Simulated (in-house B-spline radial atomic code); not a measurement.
## RPA and G0W0 on Hartree-Fock: the nobelium ion No⁺

Configuration [Rn] 5f14 7s1, highest spin, mean-field start Hartree-Fock. Computed with an all-electron radial atomic-structure program (B-spline basis): all electrons, scalar-relativistic (spin-free one-electron X2C), finite nucleus, each spin shell either full or empty, empty states to l = 9 with an (l + 1/2)⁻⁴ tail; G0W0 by contour deformation at full frequency.

Without the two-electron picture change, the correlation of inner shells comes somewhat too large for so heavy an element.

RPA overbinds a lone outer s electron by self-correlation, and G0W0 tends to as well.

Command:
```bash
python run_gw.py task.json out
```
Settings (radii: box in bohr, nucleus in fm):
```
Z                        102
electrons                101
configuration            [Rn] 5f14 7s1
hamiltonian              x2c
method                   hf
lmax                     9
rms_radius               5.89892
spin_polarised           True
box_radius               23.78
intervals                69
ion_configuration        [Rn] 5f14
```

Cost of the run: 39 s on 1 thread of Arm Neoverse N1, with other jobs on the host.

Energies (hartree):

```json
{"term": "mean-field total", "value": "-36588.85247"}
{"term": "Hartree-Fock functional on these orbitals", "value": "-36588.85247"}
{"term": "direct second order", "value": "-10.55"}
{"term": "second-order exchange", "value": "2.5509"}
{"term": "SOSEX correction", "value": "2.4047"}
```

Q: What is the RPA correlation energy, and what remains with SOSEX?

A: RPA gives -9.2812 hartree (-2.5 eV per electron); RPA + SOSEX gives -6.8765, and the second-order doubles (MP2) -7.9989 hartree. SOSEX takes back 26 % of the RPA value.

Quasi-particle levels (eV):

| level | occupied | mean field | Σx - vxc | Σc | QP weight | G0W0 |
| --- | --- | --- | --- | --- | --- | --- |
| 7s up | yes | -11.845 | 0.00 | ? | ? | ? |
| 5f down | yes | -20.722 | 0.00 | 1.16 | 0.921 | -19.564 |
| 5f up | yes | -20.729 | 0.00 | 1.15 | 0.921 | -19.581 |
| 7s down | no | -5.245 | 0.00 | -1.13 | 0.966 | -6.373 |

G0W0 = mean field + (Σx - vxc) + Σc, with Σc (partial-wave tail included) taken at the quasi-particle energy. Only the outer levels were computed. Levels of low weight are left out.

Q: Where does G0W0 put 7s up?

A: At -12.871 eV, with Σc = -1.03 eV and a quasi-particle weight of 0.969. The tabulated removal energy is 12.93 ± 0.04 eV (NIST, tabulated theory); the calculation leaves out spin-orbit coupling, Breit and QED terms, and what these don't explain is the method's own error.

Q: What does it cost to remove one electron (to [Rn] 5f14) by differences of total energies, each species on its own start (correlation terms add to the Hartree-Fock functional)?

A: Hartree-Fock functional 11.782 eV, + RPA 12.792 eV, + RPA + SOSEX 12.488 eV, + second order 13.115 eV. Tabulated: 12.93 ± 0.04 eV (NIST, tabulated theory); the calculation leaves out spin-orbit coupling, Breit and QED terms, and what these don't explain is the method's own error.
